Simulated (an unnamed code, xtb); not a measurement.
**Isomers of C2H6BLi in order of energy**

3 gas-phase structures of C2H6BLi, found in a search over its isomers (lower ones may exist). Each was relaxed with GFN2-xTB:

A. a singlet given by its coordinates
B. `[Li][B](C)C`, a singlet
C. a singlet given by its coordinates

A (Å):

```xyz
10

C    -1.9453    0.4396    1.3460
C     0.0591   -1.1451    0.5658
B    -0.9281   -0.5724    1.7005
Li   -2.5136   -1.1451    0.2824
H    -0.8102   -0.9962    2.8015
H    -2.5216    0.9609    2.1021
H    -1.8166    1.0597    0.4514
H     1.0973   -0.8974    0.7826
H    -0.1592   -0.7416   -0.4325
H     0.0221   -2.2388    0.5074
```

Close contacts (Å): C1–B3 1.48, C1–Li4 1.99, C2–B3 1.61, C2–Li4 2.59, B3–Li4 2.20, C1–H6 1.08, C1–H7 1.10, C2–H8 1.09, C2–H9 1.10, C2–H10 1.10, B3–H5 1.19.

C (Å):

```xyz
10

C     0.9459   -0.9768    1.4604
C     1.7099   -0.4726    0.4966
B     1.2695   -0.0342   -0.9813
Li    0.2793   -1.8572   -0.7576
H    -0.1370   -1.0486    1.3369
H     1.3149   -1.2173    2.4497
H     2.7590   -0.3276    0.7490
H    -0.0335   -0.3814   -1.1292
H     1.8997   -0.6931   -1.7948
H     1.3717    1.1230   -1.1810
```

Close contacts (Å): C1–C2 1.33, C1–Li4 2.48, C2–B3 1.60, C2–Li4 2.35, B3–Li4 2.09, C1–H5 1.09, C1–H6 1.08, C2–H7 1.09, B3–H8 1.36, B3–H9 1.22, B3–H10 1.18, Li4–H5 2.28, Li4–H8 1.55, Li4–H9 2.25.

Question: Estimate their order in r2SCAN-D4/def2-SVP energy at these geometries, lowest first.

Answer: Calculated order at r2SCAN-D4/def2-SVP: A (0.0), C (17.6), B (146.3) kJ/mol.

Energies above the lowest of each column, in kJ/mol:

```tsv
structure	GFN2-xTB	HF/STO-3G	r2SCAN-D4/def2-SVP
A	19.6	0.0	0.0
C	0.0	62.3	17.6
B	128.5	42.0	146.3
```

r2SCAN-D4/def2-SVP puts A lowest; GFN2-xTB picks C. Some further structures that were screened fall inside this span and aren't listed. No reliable frequencies are at hand for these structures.

Programs: unnamed code, xtb 6.7.1.

Wall time of the runs with 10 atoms in the input: unnamed code (12 runs), 0.28 s to 2.7 min each. They ran on one thread of Intel Xeon at 2.5 GHz (Skylake/Cascade Lake). Each time covers all that its run computed. The hosts were shared, and the unnamed code was a development build.
